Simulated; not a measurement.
CH8F2N2Si2 (`N[Si@H](F)C[Si@@H](N)F`) at its PBE0-D4/def2-TZVP geometry, where that method's forces vanish. The species carries charge 0 and has multiplicity 1.

```xyz
15

N    -1.5215   -1.1646    0.8300
Si   -1.4494    0.4652    0.3628
F    -1.7699    0.6953   -1.2040
C     0.2515    1.1637    0.6007
Si    1.6233    0.1394   -0.1211
N     0.9889   -0.8576   -1.3521
F     2.7703    1.1404   -0.6355
H    -0.8790   -1.8284    0.4251
H    -2.3937   -1.5916    1.0934
H    -2.5107    1.1848    1.1051
H     0.4408    1.2894    1.6717
H     0.2882    2.1614    0.1497
H     2.2937   -0.7429    0.8613
H     0.3058   -0.4916   -1.9990
H     1.5617   -1.5627   -1.7882
```

(1) What forces (eV/Å) does r2SCAN-D4/def2-TZVPP give on these atoms? (Best estimate.)

Answers

(1) The program gave:
```
N1   0.012  0.016  0.025
Si2 -0.003  0.053  0.040
F3   0.005  0.006 -0.054
C4  -0.010 -0.013  0.006
Si5 -0.010 -0.013  0.068
N6  -0.016 -0.002  0.026
F7   0.037  0.030 -0.016
H8  -0.014 -0.031  0.002
H9  -0.007 -0.035 -0.001
H10  0.019 -0.021 -0.011
H11  0.005  0.019 -0.012
H12  0.006  0.001  0.013
H13 -0.018  0.011 -0.019
H14 -0.010 -0.010 -0.030
H15  0.004 -0.012 -0.037
```

Wall-clock times of runs on this molecule (15 atoms): PBE0-D4/def2-TZVPP single point, 37 s; r2SCAN-D4/def2-TZVPP single point, 55 s; PBE0-D4/def2-TZVP relaxation, 2.7 min. They ran on one NVIDIA H100 GPU, with 2 threads of AMD EPYC 7R13. The hosts and some GPUs were shared with other jobs. The program was a development build.
